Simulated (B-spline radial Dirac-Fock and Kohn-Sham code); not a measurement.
# X-ray form factors of nobelium in several charge states

The computed values come from a radial atomic solver: Dirac-Fock densities.

Configurations: No³²⁺ [Xe] 4f14 5d2; No³⁸⁺ [Kr] 4d10 4f14 5s2 5p2; No⁴²⁺ [Kr] 4d10 4f14; No⁴⁴⁺ [Kr] 4d10 4f12. The first column is f₀ of No³²⁺, the others are differences from it.

```tsv
s (Å⁻¹)	No³²⁺	Δ No³⁸⁺	Δ No⁴²⁺	Δ No⁴⁴⁺
0	70.000	-6.000	-10.000	-12.000
0.05	69.870	-5.955	-9.931	-11.927
0.1	69.481	-5.823	-9.727	-11.709
0.15	68.843	-5.607	-9.395	-11.353
0.2	67.968	-5.315	-8.945	-10.871
0.25	66.875	-4.958	-8.391	-10.277
0.3	65.586	-4.547	-7.752	-9.589
0.35	64.125	-4.095	-7.045	-8.827
0.4	62.519	-3.617	-6.292	-8.011
0.45	60.795	-3.127	-5.513	-7.164
0.5	58.983	-2.638	-4.729	-6.306
0.6	55.196	-1.711	-3.218	-4.637
0.7	51.354	-0.916	-1.885	-3.135
0.8	47.611	-0.303	-0.814	-1.891
0.9	44.072	+0.113	-0.040	-0.947
1	40.799	+0.345	+0.442	-0.303
1.1	37.813	+0.425	+0.669	+0.075
1.2	35.109	+0.393	+0.698	+0.240
1.4	30.459	+0.163	+0.407	+0.169
1.6	26.638	-0.080	-0.005	-0.090
```
